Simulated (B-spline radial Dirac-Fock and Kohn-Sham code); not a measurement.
# Auger decay of the L1 hole in No

System: the free nobelium atom in the configuration [Rn] 5f14 7s2.

Method: a relativistic independent-particle model: LDA orbitals of the hole state, radiative multipoles to third order, Auger rates from the Coulomb interaction with a continuum orbital, Dirac-Fock energies. Computed with a radial atomic solver. Kinetic energies are configuration averages from the vacuum level; the two-hole energies are estimated from single-hole states.

```csv
transition,kinetic energy (eV),width (meV),share (%)
L1-L2N7,301.1,260,1.9
L1-L3M3,1535.5,402,3.0
L1-L3M4,2191.3,3320,24.3
L1-L3M5,2492.1,3850,28.2
L1-L3N4,6173.0,578,4.2
L1-L3N5,6251.2,659,4.8
L1-L3N6,6684.6,316,2.3
L1-L3N7,6706.2,368,2.7
L1-M1M3,15749.2,262,1.9
L1-M4M5,19341.0,265,1.9
```

Coster-Kronig rates are the weakest part of this model and often come out 1.5 to 2.5 times too large. The listed channels hold 75 % of the non-radiative rate. Summed by principal shells, of 13.6 eV in all: LLM 55.5 %, LLN 20.8 %, LMM 10.6 %, LLO 5.6 %, LMN 4.9 %, LMO 1.1 %.
